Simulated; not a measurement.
C2H6O2, charge -1, doublet, at the geometry of the source list (a state made from the parent by changing its charge; the spin is typed, not shown lowest) (a gas-phase anion, which may not be bound at this level); B3LYP/STO-3G.

The program was given this input:
Input:
```yaml
crystal:
  periodic: [false, false, false]
  atoms:
    - {symbol: O, position_ang: [1.30260000, -0.68770000, 0.16370000]}
    - {symbol: C, position_ang: [0.54770000, 0.48680000, -0.07300000]}
    - {symbol: C, position_ang: [-0.89320000, 0.05090000, -0.34010000]}
    - {symbol: O, position_ang: [-1.44480000, -0.61330000, 0.76470000]}
    - {symbol: H, position_ang: [2.21430000, -0.44810000, 0.34940000]}
    - {symbol: H, position_ang: [0.57520000, 1.14410000, 0.80610000]}
    - {symbol: H, position_ang: [0.93500000, 1.03380000, -0.94260000]}
    - {symbol: H, position_ang: [-1.51960000, 0.92540000, -0.52550000]}
    - {symbol: H, position_ang: [-0.90580000, -0.59780000, -1.22740000]}
    - {symbol: H, position_ang: [-0.81140000, -1.29420000, 1.02450000]}
basis:
  gaussian:
    orbitals: STO-3G
hamiltonian:
  xc: b3lyp
total_charge: -1
magnetization: {spin_polarized: true, initial_magnetization: 1}
```

The log (banner, timings and long lists left out):

```
Functional definition: B3LYP
376 factors; integrals over basis functions are off by at most 3.4e-5 eV
mean field evaluation 1: about -6168.6075 eV, gradient 1.4e1 eV
mean field evaluation 2: about -6168.1019 eV, gradient 1.7e1 eV
mean field evaluation 4: about -6170.0121 eV, gradient 1.5e0 eV
mean field evaluation 8: about -6170.0658 eV, gradient 2.8e-2 eV
mean field evaluation 16: about -6170.0658 eV, gradient 3.0e-5 eV
mean field -6170.06575710 eV, -226.7457343526 hartree, gradient 3.0e-5 eV, S^2 0.751943; 0 other end points of the search recorded, 0 dependent functions left out
reference -6170.06591065 eV, -226.7457399956 hartree; 18, 17 occupied and 8, 9 virtual orbitals, 376 factors
Total energy: -6170.06591065 eV, -226.7457399956 hartree
```
